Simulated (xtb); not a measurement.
Intended: H$_{18}$CrN$_{6}$ (SMILES [NH3]->[Cr+3](<-[NH3])(<-[NH3])(<-[NH3])(<-[NH3])<-[NH3]), charge +3, quartet, geometry from GFN2-xTB (such geometries of metal compounds can be far from the true shape), atoms displaced at random by about 0.06 Å a coordinate, xtb with GFN2-xTB.

xtb was given this input:
```
$ xtb mol.xyz --gfn 2 --chrg 3 --uhf 3 --opt --alpb methaanol --json

# file mol.xyz
25

Cr    -0.07672812     0.00706889    -0.04518760
N      0.99189560    -1.37269449     1.31013673
H      0.71195167    -1.27451179     2.43189044
H      2.04011358    -1.22299081     1.44323462
H      0.94529328    -2.34924332     1.15575794
N     -1.15070327    -1.56810277    -0.77544422
H     -1.62912373    -2.21389435    -0.21984308
H     -0.66513780    -2.11457238    -1.54873708
H     -2.01436769    -1.37705207    -1.43440690
N     -1.65148820     0.39158347     1.52832529
H     -1.79498040    -0.29957907     2.23915222
H     -2.51524198     0.36319584     0.93718329
H     -1.52544366     1.32106350     1.90288852
N      1.57776914    -0.32676159    -1.47153843
H      1.15226624    -0.45741031    -2.37390356
H      2.07752971    -1.25897408    -1.40080455
H      2.24929696     0.32700205    -1.70108758
N      1.17025250     1.63389462     0.93149546
H      1.17351235     1.53936302     1.94343468
H      0.81327561     2.66972949     0.69509526
H      2.15668124     1.62972969     0.63395404
N     -0.93092002     1.38290761    -1.43971549
H     -1.36640384     0.99149836    -2.25172949
H     -0.29109788     2.03668927    -1.83560168
H     -1.59129688     2.13167668    -0.91057566
```

The log (banner, timings and long lists left out):

```
   ID    Z sym.   atoms
    1   24 Cr     1
    2    7 N      2, 6, 10, 14, 18, 22
    3    1 H      3-5, 7-9, 11-13, 15-17, 19-21, 23-25

           -------------------------------------------------
          |                Calculation Setup                |
           -------------------------------------------------

molecular fragmentation (1/2 indicates fragments):
1111111111111111111112222
# atoms in fragment 1/2:    21     4
 fragment masses (1/2) :      137.15       17.03
CMA distance (Bohr)    :   4.779
constraining FC (au)   :  0.0500
########################################################################
[ERROR] Program stopped due to fatal error
-2- Could not setup defaults
-1- solv_model_loadInternalParam: solvent: 'methaanol' is not parametrized
########################################################################
```

### Question
What went wrong, and how is it mended?

### Answer
The solvent name is misspelt. The program stops before any SCF cycle: `-1- solv_model_loadInternalParam: solvent: 'methaanol' is not parametrized`. Mend: a solvent from the ALPB list, or none as in the mended run.
```diff
-$ xtb mol.xyz --gfn 2 --chrg 3 --uhf 3 --opt --alpb methaanol --json
+$ xtb mol.xyz --gfn 2 --chrg 3 --uhf 3 --opt --json
```
The mended run converges to -27.16817 Eh.
